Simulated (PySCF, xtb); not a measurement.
C5H7N, SMILES n1(C)cccc1.

GFN2-xTB (xtb) at its own geometry gives an orbital gap of 5.03 eV and a dipole moment of 2.44 D.

The structure is a stationary point at PBE-D3(BJ)/def2-SVP.

What does PySCF with PBE/def2-TZVP give? (An estimate is asked for; the answer gives what the named calculation found.)

gap 4.85 eV (levels -5.00 and -0.15 eV), dipole 2.11 D.
